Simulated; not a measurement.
Input for the program:
Input:
```yaml
crystal:
  periodic: [false, false, false]
  atoms:
    - {symbol: Cl, position_ang: [1.92244881, -1.90832571, -0.82010059]}
    - {symbol: Si, position_ang: [1.35516226, 0.01986058, -0.53632054]}
    - {symbol: Cl, position_ang: [4.01807995, 1.69512578, 2.63284031]}
    - {symbol: Si, position_ang: [-0.88689246, 0.19528931, 0.02396448]}
    - {symbol: Cl, position_ang: [-1.64091265, -0.72905730, 1.66875770]}
    - {symbol: Cl, position_ang: [-1.28936674, 2.17107244, 0.23250544]}
    - {symbol: Cl, position_ang: [-1.94338279, -0.49221647, -1.56342937]}
basis:
  gaussian:
    orbitals: STO-3G
hamiltonian:
  xc: b3lyp
magnetization: {spin_polarized: true, initial_magnetization: 1}
scf: {lower_state_search: off}
```

Q: What is the computed total energy (B3LYP/STO-3G)?

A: -2848.268929 Ha

Q: Predict the <S^2> from B3LYP/STO-3G.

A: 0.750

Q: What number of basis functions does B3LYP/STO-3G give?

A: 63
